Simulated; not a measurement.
`CS[SiH2]O[SiH3]` + `CN[SiH2]O` → `CN([SiH3])[SiH2]O` + `CS[SiH2]O`  (ligand exchange at the Si–O bond)

Program: an electronic-structure code. Geometries: PBE0-D4/def2-TZVP. ΔE: electronic, gas phase. CBS: MP2 limit from def2 TZ/QZ plus the TZ coupled-cluster correction, frozen cores. Each species was taken in one conformer, which may not be the lowest.

```tsv
species	HF/CBS(def2) energy (Eh)
`CS[SiH2]O[SiH3]`	-1093.03394
`CN[SiH2]O`	-460.36646
`CN([SiH3])[SiH2]O`	-750.50525
`CS[SiH2]O`	-802.86853
```

(1) Work out ΔE.

Largest T1 diagnostic among the species: 0.011.

## Answers

(1) ΔE = (-750.50525) + (-802.86853) − (-1093.03394) − (-460.36646) = 0.02662 Eh = +0.72 eV. CCSD(T)/CBS gives +0.54 eV.

In def2-TZVPP, CCSD(T) changes the Hartree–Fock value by −0.19 eV (the triples alone add −0.03 eV) and MP2 changes it by −0.20 eV. From PBE to PBE0 (25 % exact exchange), in def2-TZVPP and without D4, ΔE moves by +0.03 eV.

Wall times of runs on species here: CCSD(T)/def2-TZVPP single point (4 runs), 11 s to 5.7 min each. They ran on 2 to 4 threads of various AMD EPYC and Arm Neoverse processors, plus one NVIDIA H100 GPU for one of the runs. Shared hosts and GPUs; development build.
